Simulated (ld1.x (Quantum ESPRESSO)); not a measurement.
**plutonium (Pu): one change to a TM potential, before and after**

plutonium, norm-conserving Troullier–Martins (Kleinman–Bylander form), made with ld1.x (Quantum ESPRESSO) 7.5 (LDA (PZ), non-relativistic). Core [Rn], reference 5f6 6d0 7s2 7p0. Waves: 7s (bound): rc 3.15 bohr; 6d (bound, empty): rc 3.55 bohr; 5f (bound): rc 1.20 bohr; 7p (bound, empty): rc 3.45 bohr. Local part: the p channel. Core correction: Bessel-smoothed model core, default radius (core density twice the valence density).

Change: wave 6d (bound): rc 3.55 bohr becomes 6d (bound): rc 5.20 bohr.

Cutoffs: the cutoffs (Ry, on a coarse ladder) from which the occupation-weighted sum of valence levels, in a spherical-Bessel basis at the reference potential, stays within 10 and 1 mRy of its value at 400 Ry; they do not see the model core or the augmentation charge, which bear on the density cutoff. Errors are all-electron minus pseudo energies relative to the spin-unpolarised reference configuration.

Question: What does the change do?

Answer: The potential gets neither clearly harder nor softer (160 Ry and 180 Ry → 160 Ry and 180 Ry); both files keep a bound ghost (s); of the 9 tests that both files solve, the error grows in 0 and shrinks in 2 by more than 15 % and 0.3 meV (median size 67.3 → 67.3 meV).

| quantity | base | changed |
| --- | --- | --- |
| cutoff, loose | 160 Ry | 160 Ry |
| cutoff, tight | 180 Ry | 180 Ry |
| bound ghosts | s | s |
| error for 5f6 6d0 7s1 7p0, meV [ΔE 5.51 eV] | -6.3 | -6.3 |
| error for 5f6 6d0 7s0 7p0, meV [ΔE 15.61 eV] | -67 | -67 |
| error for 5f5 6d0 7s0 7p0, meV [ΔE 43.34 eV] | -2166 | -2166 |
| error for 5f6 6d0.5 7s1.5 7p0, meV [ΔE 0.30 eV] | -13 | +0.4 |
| error for 5f6 6d1 7s0 7p0, meV [ΔE 5.46 eV] | -44 | +3.0 |
| error for 5f4 6d0 7s0 7p0, meV [ΔE 86.20 eV] | -7579 | -7578 |
| error for 5f6 6d0 7s0 7p1, meV [ΔE 8.02 eV] | +39 | +39 |
| error for 5f6 6d0 7s2 7p0 (spin-polarised), meV [ΔE -4.61 eV] | +4385 | +4385 |
| error for 5f6 6d0 7s1 7p0 (spin-polarised), meV [ΔE 0.62 eV] | +4404 | +4404 |

Base: These tests converged, but a pseudo level misses the all-electron one widely, so the file describes the atom poorly there or has found another state: 5f5 6d0 7s0 7p0: 5f by 3.8 eV; 5f4 6d0 7s0 7p0: 5f by 6.9 eV (a node warning on the way). Changed file: These tests converged, but a pseudo level misses the all-electron one widely, so the file describes the atom poorly there or has found another state: 5f5 6d0 7s0 7p0: 5f by 3.8 eV (a node warning on the way); 5f4 6d0 7s0 7p0: 5f by 6.9 eV (a node warning on the way). A true bound ghost makes a file unfit for plane-wave use even where its test errors are small: the radial tests pick states by their node count and pass the ghost by.

Run times: two timed runs behind this took 2.5 s of wall time each, on one thread (processor not recorded).
